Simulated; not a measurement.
Reactions of `N[SiH2][AlH][SiH2]S`.

Gas-phase electronic energies from the program, PBE0-D4/def2-TZVP geometries. CCSD(T)/CBS adds triple-zeta CCSD(T) − MP2 to the extrapolated MP2 energy (def2 sets, frozen cores). This one scheme is used for every species, atoms too. No spin–orbit coupling; open shells (•) take unrestricted orbitals. Spin–orbit coupling would lower the free atoms: a little for Al, S, Si. For Se outer-core shells are correlated without core-valence functions, so the limit isn't a true one: a few kJ/mol of doubt a bond, and 10 to 20 or more in all where bonds break to atoms. Scalar relativity is left out up to krypton. Each species was taken in one conformer, which may not be the lowest. Close contacts that the SMILES don't draw, and that count in the energies: S···Al 2.50 Å in `N[SiH2][AlH][SiH2]S`.

**Question.** Order these by ΔE at CCSD(T)/CBS, lowest first. (Estimate.)
A. `N[SiH2][AlH][SiH2]S` + `C[SeH]` → `C[Se][SiH2]S` + `N[SiH2][AlH2]`
B. `N[SiH2][AlH][SiH2]S` + `N=C[SiH3]` → `N=C[SiH2][SiH2]N` + `[AlH2][SiH2]S`
C. `N[SiH2][AlH][SiH2]S` → Al• + 8 H• + N• + S• + 2 Si•
D. `N[SiH2][AlH][SiH2]S` + `N[SiH](N)Cl` → `N[SiH2]N[SiH](N)Cl` + `[AlH2][SiH2]S`
E. `N[SiH2][AlH][SiH2]S` + H₂ → `[AlH2][SiH2]S` + `N[SiH3]`
F. `N[SiH2][AlH][SiH2]S` → `N[SiH2][AlH2]` + `[SiH]S`
G. `N[SiH2][AlH][SiH2]S` + `BO` → `BO[SiH2]N` + `[AlH2][SiH2]S`
H. `N[SiH2][AlH][SiH2]S` → `[AlH2][SiH2]S` + `N[SiH]`

**Answer.** G (-21.4 kcal/mol), D (-14.5 kcal/mol), A (-10.8 kcal/mol), E (-0.2 kcal/mol), B (+2.0 kcal/mol), H (+40.9 kcal/mol), F (+45.3 kcal/mol), C (+918.6 kcal/mol).

Largest T1 diagnostic: 0.018, for Al•.

Wall-clock times of runs on species here (2 to 14 atoms): PBE0-D4/def2-TZVP relaxation (15 runs), 0.15 to 81 s each on 2 to 4 threads, plus one NVIDIA H100 GPU for one of the runs; PBE0-D4/def2-TZVP vibrational analysis (12 runs), 0.15 s to 3.9 min each on 2 to 4 threads. They ran on various AMD EPYC and Arm Neoverse processors (where recorded). Some hosts and some GPUs were shared with other jobs. The program was a development build.
